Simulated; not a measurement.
The gradient vanishes at this geometry of Al2H2O3 (point group Cs).

```xyz
7

O     -2.1934    -0.3386    -0.8257
Al    -0.6242    -0.1144    -0.2431
Al     1.6370     0.0644     0.5321
O      0.8533     0.4754    -0.9839
O      0.1587    -0.5252     1.2728
H     -2.9538     0.2513    -0.7958
H      3.1223     0.1870     1.0437
```
Charge 0, spin multiplicity 1.

Task: A frequency calculation with PBE/def2-TZVP, restricted follows. What does it show?

Result: First-order saddle, 298i cm⁻¹. Modes (cm⁻¹): 298i, 137, 206, 319, 440, 471, 495, 537, 646, 679, 759, 786, 952, 1951, 3861. The lowest imaginary mode moves mainly H6. Stepping along it and relaxing lowers the energy by 1.99 kcal/mol: the bonds are kept (that point against this one: sorted bond angles differing by up to 8°; H–O–Al–O torsions 0/180° against 93/94°), and the point group is then Cs (minimum).
